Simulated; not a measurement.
All-electron atom: Cn I in [Hg] 5f14 6p5.75 6d10 7s2 7p0.25 (fractional occupations, a model configuration).

Method: Dirac Kohn-Sham, PBE, spin-unpolarised, spherical densities, finite nucleus; open shells fill j = l - 1/2 first; Fermi nuclear charge, rms radius 6.07 fm (estimated from 0.836 A^(1/3) + 0.57 fm); computed with a radial shooting solver on a logarithmic mesh with Libxc functionals.

Energy parts (eV):
| part | energy |
|---|---|
| total | -1288609.84 |
| kinetic | 1838843.47 |
| electron-nucleus | -3568221.08 |
| Hartree | 459902.57 |
| exchange-correlation | -19134.79 |

Orbitals (lengths in bohr, moments of r in powers of bohr; r(max) is where P^2 peaks; r(90%) holds 90 % of the orbital's charge):
1s1/2: occ. 2; eigenvalue (eV) -191336.3; <r> 0.009826; <1/r> 185.8; r(90%) 0.0187; r(max) 0.005281; small-component weight 2.06e-01
2s1/2: occ. 2; eigenvalue (eV) -38864.08; <r> 0.04028; <1/r> 49.81; r(90%) 0.0652; r(max) 0.03464; small-component weight 5.08e-02
2p1/2: occ. 2; eigenvalue (eV) -37903.70; <r> 0.03121; <1/r> 50.57; r(90%) 0.0548; r(max) 0.02255; small-component weight 5.16e-02
2p3/2: occ. 4; eigenvalue (eV) -27063.09; <r> 0.04461; <1/r> 28.75; r(90%) 0.0728; r(max) 0.03458; small-component weight 3.89e-02
3s1/2: occ. 2; eigenvalue (eV) -10403.04; <r> 0.1068; <1/r> 17.44; r(90%) 0.159; r(max) 0.09979; small-component weight 1.79e-02
3p1/2: occ. 2; eigenvalue (eV) -9922.625; <r> 0.09862; <1/r> 17.52; r(90%) 0.151; r(max) 0.09065; small-component weight 1.80e-02
3p3/2: occ. 4; eigenvalue (eV) -7303.371; <r> 0.1225; <1/r> 11.72; r(90%) 0.184; r(max) 0.1139; small-component weight 1.42e-02
3d3/2: occ. 4; eigenvalue (eV) -6539.374; <r> 0.1044; <1/r> 11.62; r(90%) 0.163; r(max) 0.08610; small-component weight 1.41e-02
3d5/2: occ. 6; eigenvalue (eV) -6091.707; <r> 0.1109; <1/r> 10.76; r(90%) 0.171; r(max) 0.09178; small-component weight 1.33e-02
4s1/2: occ. 2; eigenvalue (eV) -2964.143; <r> 0.2292; <1/r> 7.409; r(90%) 0.329; r(max) 0.2211; small-component weight 6.96e-03
4p1/2: occ. 2; eigenvalue (eV) -2727.088; <r> 0.2246; <1/r> 7.347; r(90%) 0.326; r(max) 0.2152; small-component weight 6.89e-03
4p3/2: occ. 4; eigenvalue (eV) -1981.560; <r> 0.2681; <1/r> 5.376; r(90%) 0.387; r(max) 0.2578; small-component weight 5.44e-03
4d3/2: occ. 4; eigenvalue (eV) -1610.319; <r> 0.2595; <1/r> 5.208; r(90%) 0.383; r(max) 0.2438; small-component weight 5.21e-03
4d5/2: occ. 6; eigenvalue (eV) -1489.872; <r> 0.2710; <1/r> 4.900; r(90%) 0.399; r(max) 0.2547; small-component weight 4.91e-03
4f5/2: occ. 6; eigenvalue (eV) -1002.684; <r> 0.2503; <1/r> 4.686; r(90%) 0.381; r(max) 0.2082; small-component weight 4.55e-03
4f7/2: occ. 8; eigenvalue (eV) -967.2764; <r> 0.2557; <1/r> 4.572; r(90%) 0.388; r(max) 0.2128; small-component weight 4.43e-03
5s1/2: occ. 2; eigenvalue (eV) -763.8974; <r> 0.4539; <1/r> 3.418; r(90%) 0.639; r(max) 0.4407; small-component weight 2.63e-03
5p1/2: occ. 2; eigenvalue (eV) -657.6752; <r> 0.4610; <1/r> 3.320; r(90%) 0.654; r(max) 0.4444; small-component weight 2.53e-03
5p3/2: occ. 4; eigenvalue (eV) -444.7241; <r> 0.5466; <1/r> 2.556; r(90%) 0.774; r(max) 0.5245; small-component weight 1.93e-03
5d3/2: occ. 4; eigenvalue (eV) -289.3715; <r> 0.5783; <1/r> 2.353; r(90%) 0.833; r(max) 0.5421; small-component weight 1.69e-03
5d5/2: occ. 6; eigenvalue (eV) -259.2181; <r> 0.6039; <1/r> 2.226; r(90%) 0.870; r(max) 0.5647; small-component weight 1.57e-03
5f5/2: occ. 6; eigenvalue (eV) -76.4138; <r> 0.7027; <1/r> 1.852; r(90%) 1.06; r(max) 0.6081; small-component weight 1.14e-03
5f7/2: occ. 8; eigenvalue (eV) -70.0939; <r> 0.7196; <1/r> 1.803; r(90%) 1.09; r(max) 0.6206; small-component weight 1.10e-03
6s1/2: occ. 2; eigenvalue (eV) -135.6367; <r> 0.9302; <1/r> 1.515; r(90%) 1.31; r(max) 0.8748; small-component weight 7.78e-04
6p1/2: occ. 2; eigenvalue (eV) -97.4610; <r> 0.9930; <1/r> 1.403; r(90%) 1.41; r(max) 0.9181; small-component weight 6.83e-04
6p3/2: occ. 3.75; eigenvalue (eV) -53.5066; <r> 1.230; <1/r> 1.070; r(90%) 1.76; r(max) 1.113; small-component weight 4.51e-04
6d3/2: occ. 4; eigenvalue (eV) -10.9420; <r> 1.650; <1/r> 0.7917; r(90%) 2.50; r(max) 1.342; small-component weight 2.50e-04
6d5/2: occ. 6; eigenvalue (eV) -7.6947; <r> 1.802; <1/r> 0.7236; r(90%) 2.77; r(max) 1.429; small-component weight 2.10e-04
7s1/2: occ. 2; eigenvalue (eV) -9.7667; <r> 2.439; <1/r> 0.5283; r(90%) 3.59; r(max) 2.064; small-component weight 1.09e-04
7p1/2: occ. 0.25; eigenvalue (eV) -2.9963; <r> 3.284; <1/r> 0.3929; r(90%) 5.10; r(max) 2.521; small-component weight 5.70e-05
7p3/2: occ. 0; eigenvalue (eV) -0.7589; <r> 5.232; <1/r> 0.2450; r(90%) 8.39; r(max) 3.799; small-component weight 1.94e-05

The highest occupied level is 7p1/2 at -2.996 eV. The electron density at the nucleus is 3.499e+07 e/bohr^3.

Cost: the calculation behind this needed 0.21 s of wall time on one thread (processor not recorded).
